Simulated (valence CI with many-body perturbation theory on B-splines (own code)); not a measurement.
The numbers below are computed, except where a source is named.
# Sensitivity of CI+MBPT for Mc XI

Level of theory: valence CI with perturbative core correlation (CI+MBPT): five valence electrons over a frozen Dirac-Fock core [Rn] 5f14, a basis of 6 s, 6 p, 5 d, 5 f, 1 g functions for each j, with the one-electron correlation potential Σ1, the two-electron term Σ2, the three-electron term Σ3, Breit, model QED; selected CI, second order for the rest, scaled by the run's own slope (own B-spline code, finite nucleus).

No measured levels were compared; by estimate terms of the open shell hold to 2 to 4 % of their energy, and close levels can change places. Among the levels kept, up to 330 cm⁻¹ of a level comes from second order outside the variational space, and about a tenth of that is noise between levels of different J, which matters for small intervals. Only levels of the ground parity were solved; by the run's estimate the other parity begins above the list, which can be wrong where configurations are misplaced. The start configuration was taken from a lighter ion of the sequence.

The reference run has the lowest level (6d3/2^4 6d5/2) J=5/2 and an ionisation energy of 157.911 eV. Its largest variational space holds 9996 state functions.

Levels are named by their leading jj configuration (3d3/2^4 stands for four electrons in 3d with j = 3/2), which in mixed levels can hold well under half, so a name can repeat and another be missing. Letters in brackets count levels of one name in rising energy.

Changed runs:
A. Davidson tolerance 2e-05 → 0.0003
B. hole-hole ladder in Σ2 on → off
C. selection threshold (hartree) 2e-08 → 1e-06
D. highest l in the core sums 6 → 1 (bad on purpose)

Excitation energies of the reference run in cm⁻¹, and shifts in cm⁻¹:

```
                      Level  Reference  A       B         C       D
(6d3/2^3 6d5/2^2) J=5/2 [a]      36944  0    -398      +1.0   -2374
(6d3/2^3 6d5/2^2) J=7/2 [a]      50236  0    -267      +1.6   -1776
(6d3/2^3 6d5/2^2) J=3/2 [a]      51358  0    +283      -0.3   -3182
   (6d3/2^3 6d5/2^2) J=11/2      54068  0    -613         0    -853
    (6d3/2^3 6d5/2^2) J=9/2      57559  0    -344      -0.6   -1307
(6d3/2^3 6d5/2^2) J=5/2 [b]      59276  0    +171      -0.2   -2595
    (6d3/2^3 6d5/2^2) J=1/2      60972  0    +400      -1.6   -3555
(6d3/2^3 6d5/2^2) J=7/2 [b]      65681  0    +177      +1.0   -1956
(6d3/2^3 6d5/2^2) J=3/2 [b]      79657  0   +1248      -2.6   -4914
(6d3/2^2 6d5/2^3) J=5/2 [a]      87128  0    -149      +0.4   -5608
(6d3/2^2 6d5/2^3) J=7/2 [a]      95393  0    -338      +0.9   -4803
   (6d3/2^2 6d5/2^3) J=11/2      98489  0    -794      +4.9   -3562
     Ionisation energy (eV)    157.911  0  -0.093  +0.00016  -1.475
```

No effect on these energies: A.

Cost: 5 timed runs behind this took 90 s to 2 min of wall time each (median 2 min), on one thread of Arm Neoverse V2. The hosts were shared with other jobs.
